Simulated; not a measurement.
A set of 12 reactions (atomization), with CCSD(T)/CBS values in kJ/mol:

| reaction | ΔE |
| --- | --- |
| `CC(C)F` → 3 C• + F• + 7 H• | 4266.1 |
| `COB(N)N` → B• + C• + 7 H• + 2 N• + O• | 4723.9 |
| `C=C[SiH2][SiH](O)O` → 2 C• + 8 H• + 2 O• + 2 Si• | 5300.0 |
| `CO[Si](N)(F)F` → C• + 2 F• + 5 H• + N• + O• + Si• | 4507.5 |
| `CCB(S)Br` → B• + Br• + 2 C• + 6 H• + S• | 4071.8 |
| `[TeH][C]1=[CH][AlH]1` → Al• + 2 C• + 3 H• + Te• | 2267.1 |
| `C[SiH](O)O[SiH](O)O` → C• + 8 H• + 4 O• + 2 Si• | 6058.1 |
| `C/C(O)=[N]\[AlH2]` → Al• + 2 C• + 6 H• + N• + O• | 4098.3 |
| `N=CBr` → Br• + C• + 2 H• + N• | 1716.7 |
| `[NH2][Zn][CH]1[CH2][SbH]1` → 2 C• + 6 H• + N• + Sb• + Zn (atom) | 3495.0 |
| `CC(C)[O][GaH][F]` → 3 C• + F• + Ga• + 8 H• + O• | 5282.6 |
| `C1N[SiH2]S[SiH2]1` → C• + 7 H• + N• + S• + 2 Si• | 4158.0 |

Program: an electronic-structure code. Geometries: PBE0-D4/def2-TZVP. ΔE: electronic, gas phase. CCSD(T)/CBS adds triple-zeta CCSD(T) − MP2 to the extrapolated MP2 energy (def2 sets, frozen cores). This one scheme is used for every species, atoms too. Functionals use def2-TZVPP. Open shells (•) are unrestricted, without spin–orbit coupling. Spin–orbit coupling would lower the free atoms: a little for Al, B, C, F, O, S, Si; clearly for Br, Ga; strongly for Te. def2 core potentials past Kr. For Br, Ga, Sb, Te outer-core shells are correlated without core-valence functions, so the limit isn't a true one: a few kJ/mol of doubt a bond, and 10 to 20 or more in all where bonds break to atoms. Scalar relativity is left out up to krypton. Each species was taken in one conformer, which may not be the lowest.

(1) Give the mean, mean absolute and largest difference (level minus CCSD(T)/CBS, kJ/mol) for: PBE-D4, PBE0-D4, ωB97X-V, ωB97M-V, B2PLYP, PBE, r2SCAN, HF/def2-TZVPP, SCS-MP2/def2-TZVPP, CCSD/def2-TZVPP, CCSD(T)/def2-TZVPP, MP2/def2-QZVPP, SCS-MP2/def2-QZVPP, MP2/CBS(def2). (An estimate is asked.)

The largest T1 diagnostic in the set is 0.018, for Al• (customary mark 0.045).

CCSD(T)/CBS is a level of theory with its own doubt, and the functionals carry their triple-zeta basis error, so these figures describe this set and don't rank the functionals.

Answers

(1) The calculation gave: 
```tsv
level	mean	mean absolute	largest
PBE-D4	68.7	68.7	118.6
PBE0-D4	-10.4	28.0	-108.6
ωB97X-V	5.2	12.5	37.2
ωB97M-V	3.3	14.5	35.3
B2PLYP	-52.7	52.7	-105.4
PBE	44.6	50.9	99.7
r2SCAN	-4.4	13.3	-39.1
HF/def2-TZVPP	-1173.9	1173.9	-1676.3
SCS-MP2/def2-TZVPP	-62.5	62.5	-84.7
CCSD/def2-TZVPP	-181.2	181.2	-262.4
CCSD(T)/def2-TZVPP	-116.5	116.5	-180.0
MP2/def2-QZVPP	29.0	30.7	69.3
SCS-MP2/def2-QZVPP	15.5	16.0	37.5
MP2/CBS(def2)	76.0	76.0	140.5
```

Wall times of runs on species here (5 to 15 atoms): PBE0-D4/def2-TZVPP single point (12 runs), 1.8 to 6 s each on 2 to 4 threads, plus one NVIDIA H100 GPU for 4 of the runs; B97M-V/def2-TZVPP single point (7 runs), 5.5 to 14 s each on 2 to 4 threads, plus one NVIDIA H100 GPU for one of the runs; MP2/def2-QZVPP single point (11 runs), 4.4 to 35 s each on 2 to 4 threads, plus one NVIDIA H100 GPU for 3 of the runs; PBE0-D4/def2-TZVP vibrational analysis (7 runs), 40 s to 3.9 min each on 2 to 4 threads, plus one NVIDIA H100 GPU for one of the runs. They ran on various AMD EPYC and Arm Neoverse processors (where recorded). Some hosts and some GPUs were shared with other jobs. The program was a development build.
